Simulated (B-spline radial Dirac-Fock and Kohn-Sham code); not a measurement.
# Electron momentum distribution of Bk⁴³⁺: Compton profiles

System: berkelium as Bk⁴³⁺ in the configuration [Kr] 4d10 4f8.

The run's input, task.json:

```json
{"items": [{
  "Z": 97,
  "q": 43,
  "cfg": [[1, 0, 2], [2, 0, 2], [2, 1, 6], [3, 0, 2], [3, 1, 6], [3, 2, 10], [4, 0, 2], [4, 1, 6], [4, 2, 10], [4, 3, 8]],
  "A": 247,
  "rrms": 5.8153,
  "do": ["scatter"],
  "s": [0.0, 0.04, 0.06, 0.07, 0.09, 0.11, 0.14, 0.18, 0.22, 0.28, 0.35, 0.43, 0.55, 0.68, 0.86, 1.08, 1.35, 1.7, 2.13, 2.68, 3.36, 4.21, 5.29],
  "pz": [0, 0.1, 0.14, 0.19, 0.26, 0.37, 0.51, 0.7, 0.97, 1.3, 1.9, 2.6, 3.6, 4.9, 6.8, 9.4, 13.0, 18.0, 25.0, 35.0, 48.0],
  "hv_scatter": [1000, 5000, 17479.3, 30000, 50000, 200000, 500000, 1000000]
}]}
```

Command: `python xray_run.py task.json out`

Method: the impulse approximation on relativistic Hartree-Fock (Dirac-Fock) wave functions, averaged over the configuration. Computed with a radial finite-basis atomic code. pz is in atomic units of momentum; subshell profiles are per electron, for a selection of subshells; open shells are spread over both j values by their weights.

```csv
pz,J total,J 2s1/2,J 3p1/2,J 3d3/2,J 4f7/2
0,2.104,0.0246,0.0311,0.0225,0.0388
0.7,2.097,0.0246,0.0311,0.0225,0.0388
0.97,2.091,0.0245,0.0311,0.0225,0.0388
1.3,2.082,0.0245,0.0311,0.0225,0.0388
1.9,2.056,0.0244,0.0311,0.0225,0.0388
2.6,2.013,0.0242,0.0311,0.0225,0.0388
3.6,1.925,0.0238,0.0309,0.0225,0.0388
4.9,1.766,0.0231,0.0304,0.0225,0.0384
6.8,1.468,0.0219,0.0289,0.0224,0.0363
9.4,1.057,0.0197,0.0251,0.0217,0.0291
13,0.6678,0.0161,0.0175,0.0194,0.0161
18,0.3902,0.0111,0.00799,0.0141,0.00531
25,0.2045,0.00569,0.00211,0.00702,0.000975
35,0.09346,0.00182,0.00113,0.00208,9.82e-05
48,0.04082,0.000649,0.000957,0.000418,7.38e-06
```

J(0) = 2.104. The 4d5/2 subshell gives the largest part, 15 %.

Mean momentum ⟨p⟩ by subshell (a.u.): 1s1/2 124, 2s1/2 43.9, 2p1/2 56.7, 2p3/2 44.0, 3s1/2 21.7, 3p1/2 25.7, 3p3/2 22.0, 3d3/2 26.3, 3d5/2 25.3, 4s1/2 12.1, 4p1/2 13.7, 4p3/2 12.3, 4d3/2 13.9, 4d5/2 13.5, 4f5/2 15.0, 4f7/2 14.8.
